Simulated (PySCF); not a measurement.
## Polarisability and C₆ of Po³⁺ (polonium, charge +3)

[Xe] 4f14 5d10 6s2 6p1, 2P determinant. Computed with PySCF 2.14 in aug-cc-pVQZ-PP with one added diffuse shell each of s, p, d, f, g type with ECP60MDF (8s8p6d4f3g, 117 functions), with a scalar-relativistic core potential. Coupled (time-dependent) response in atomic units; α is the mean over directions.

```csv
method,mean α (bohr³),"α xx, yy, zz",C₆ (like pair),S(−4)
PBE0,11.02,"10.72, 11.62, 10.72",69.60,27.20
```

S(−4) is the Cauchy moment in α(ω) = α(0) + S(−4) ω² + …

Spin-orbit coupling is absent.

α(iu) at PBE0:

```json
{"u (hartree)": "0", "α(iu) (bohr³)": "11.02"}
{"u (hartree)": "0.0500", "α(iu) (bohr³)": "10.95"}
{"u (hartree)": "0.100", "α(iu) (bohr³)": "10.76"}
{"u (hartree)": "0.200", "α(iu) (bohr³)": "10.05"}
{"u (hartree)": "0.300", "α(iu) (bohr³)": "9.103"}
{"u (hartree)": "0.500", "α(iu) (bohr³)": "7.156"}
{"u (hartree)": "0.750", "α(iu) (bohr³)": "5.307"}
{"u (hartree)": "1.00", "α(iu) (bohr³)": "4.095"}
{"u (hartree)": "1.50", "α(iu) (bohr³)": "2.714"}
{"u (hartree)": "2.00", "α(iu) (bohr³)": "1.965"}
{"u (hartree)": "3.00", "α(iu) (bohr³)": "1.175"}
{"u (hartree)": "5.00", "α(iu) (bohr³)": "0.5449"}
```

A single London oscillator, α(iu) = α/(1 + u²/ω²), gives C₆ = (3/4) ω α². Matching the computed C₆ needs ω = 4 × 69.60 / (3 × 11.02²) = 0.764 hartree.

For an ion, C₆ is the dispersion term alone; charge-induced terms of lower order in 1/R come first.

The components differ because the open shell of this determinant is not spherical; for a pure term their mean is the scalar polarisability.

Energies and moments cover only the electrons outside the core potential. Spin-orbit coupling, absent here, splits the open shell strongly.
